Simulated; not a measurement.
Reaction (formal exchange of groups at the Sb–C bond): `[SiH3][CH](S)[SbH2]` + `CCN` → `C[CH](N)[SbH2]` + `[SiH3]CS`

Calculated with an electronic-structure code (gas phase, PBE0-D4/def2-TZVP geometries, no zero-point term in ΔE). CCSD(T)/CBS is the MP2 limit (def2-TZVPP, def2-QZVPP) plus CCSD(T) − MP2 in def2-TZVPP, frozen cores. DFT in def2-TZVPP. B3LYP here is the variant with VWN-RPA as its local correlation; programs differ in this. def2 core potentials past Kr. For Sb outer-core shells are correlated without core-valence functions, which leaves a few kJ/mol of doubt a bond. One conformer a species, not always the lowest.

`[SiH3][CH](S)[SbH2]`:

```xyz
11

Si    0.155    0.537    1.599
C    -0.318    0.423   -0.217
S     1.064    1.038   -1.196
Sb   -0.954   -1.620   -0.642
H    -1.067    0.330    2.422
H     0.735    1.870    1.910
H     1.149   -0.517    1.923
H    -1.208    1.037   -0.385
H     0.767    0.447   -2.367
H    -0.971   -1.342   -2.333
H     0.648   -2.203   -0.714
```

`CCN`:

```xyz
10

C    -1.013   -0.037    0.352
C     0.144   -0.006   -0.636
N     1.473    0.063   -0.051
H    -1.977   -0.088   -0.162
H    -1.015    0.859    0.980
H    -0.939   -0.906    1.013
H     0.030    0.851   -1.307
H     0.106   -0.893   -1.275
H     1.630   -0.732    0.558
H     1.560    0.890    0.528
```

`C[CH](N)[SbH2]`:

Cartesian coordinates in Å:
```
C -0.258 1.126 -0.516
C -0.524 -0.295 -0.072
N -0.169 -1.223 -1.123
Sb 0.483 -0.783 1.847
H -0.581 1.846 0.236
H -0.790 1.328 -1.452
H 0.809 1.289 -0.693
H -1.590 -0.419 0.138
H -0.381 -2.183 -0.880
H 0.817 -1.169 -1.347
H 0.194 0.719 2.617
H 1.990 -0.235 1.246
```

`[SiH3]CS`:

Cartesian coordinates in Å:
```
Si -0.454 -0.478 0.856
C -0.021 -0.016 -0.912
S 1.566 0.857 -0.999
H 0.571 -1.403 1.399
H -1.793 -1.128 0.917
H -0.486 0.760 1.681
H 0.117 -0.926 -1.501
H -0.810 0.565 -1.394
H 1.311 1.769 -0.046
```

```json
{"level": "PBE-D4", "ΔE (kJ/mol)": "5.0", "difference from CCSD(T)/CBS": "-7.0"}
{"level": "r2SCAN-D4", "ΔE (kJ/mol)": "5.1", "difference from CCSD(T)/CBS": "-6.9"}
{"level": "PBE0-D4", "ΔE (kJ/mol)": "8.3", "difference from CCSD(T)/CBS": "-3.7"}
{"level": "B3LYP-D4", "ΔE (kJ/mol)": "6.9", "difference from CCSD(T)/CBS": "-5.1"}
{"level": "ωB97X-V", "ΔE (kJ/mol)": "9.8", "difference from CCSD(T)/CBS": "-2.2"}
{"level": "ωB97M-V", "ΔE (kJ/mol)": "9.8", "difference from CCSD(T)/CBS": "-2.2"}
{"level": "B2PLYP", "ΔE (kJ/mol)": "7.3", "difference from CCSD(T)/CBS": "-4.7"}
{"level": "PBE", "ΔE (kJ/mol)": "2.7", "difference from CCSD(T)/CBS": "-9.3"}
{"level": "r2SCAN", "ΔE (kJ/mol)": "4.7", "difference from CCSD(T)/CBS": "-7.3"}
{"level": "PBE0", "ΔE (kJ/mol)": "6.2", "difference from CCSD(T)/CBS": "-5.8"}
{"level": "B3LYP", "ΔE (kJ/mol)": "3.0", "difference from CCSD(T)/CBS": "-9.0"}
{"level": "HF/def2-TZVPP", "ΔE (kJ/mol)": "9.5", "difference from CCSD(T)/CBS": "-2.5"}
{"level": "MP2/def2-TZVPP", "ΔE (kJ/mol)": "13.4", "difference from CCSD(T)/CBS": "1.4"}
{"level": "SCS-MP2/def2-TZVPP", "ΔE (kJ/mol)": "12.6", "difference from CCSD(T)/CBS": "0.6"}
{"level": "CCSD/def2-TZVPP", "ΔE (kJ/mol)": "10.2", "difference from CCSD(T)/CBS": "-1.8"}
{"level": "CCSD(T)/def2-TZVPP", "ΔE (kJ/mol)": "10.3", "difference from CCSD(T)/CBS": "-1.7"}
{"level": "HF/def2-QZVPP", "ΔE (kJ/mol)": "9.9", "difference from CCSD(T)/CBS": "-2.1"}
{"level": "MP2/def2-QZVPP", "ΔE (kJ/mol)": "14.5", "difference from CCSD(T)/CBS": "2.5"}
{"level": "SCS-MP2/def2-QZVPP", "ΔE (kJ/mol)": "13.5", "difference from CCSD(T)/CBS": "1.5"}
{"level": "HF/CBS(def2)", "ΔE (kJ/mol)": "10.0", "difference from CCSD(T)/CBS": "-2.0"}
{"level": "MP2/CBS(def2)", "ΔE (kJ/mol)": "15.1", "difference from CCSD(T)/CBS": "3.1"}
{"level": "CCSD/CBS(def2)", "ΔE (kJ/mol)": "12.0", "difference from CCSD(T)/CBS": "0.0"}
{"level": "CCSD(T)/CBS", "ΔE (kJ/mol)": "12.0", "difference from CCSD(T)/CBS": "0"}
```

Largest T1 diagnostic among the species: 0.013.

The D4 term adds +3.9 kJ/mol with B3LYP and +2.1 kJ/mol with PBE0; it sums over pairs of atoms, weighted by their polarisabilities, and B3LYP, whose exchange is more repulsive, gets the larger term. From PBE to PBE0 (25 % exact exchange), in def2-TZVPP and without D4, ΔE moves by +3.5 kJ/mol.

CCSD(T)/CBS has its own doubt, a few kJ/mol and more with outer-core shells, so smaller differences from it don't rank the levels.

Wall times of runs on species here (9 to 12 atoms): PBE-D4/def2-TZVPP single point (4 runs), 1.2 to 3.6 s each; B3LYP-D4/def2-TZVPP single point (4 runs), 1.6 to 7.5 s each; wB97X-V/def2-TZVPP single point (4 runs), 3.1 to 12 s each; wB97M-V/def2-TZVPP single point (4 runs), 4.1 to 18 s each; PBE0-D4/def2-TZVP relaxation (4 runs), 7.5 to 47 s each; CCSD(T)/def2-TZVPP single point (4 runs), 19 s to 5 min each. They ran on 2 to 4 threads of Arm Neoverse V1 (where recorded). Some hosts were shared, and the program was a development build.
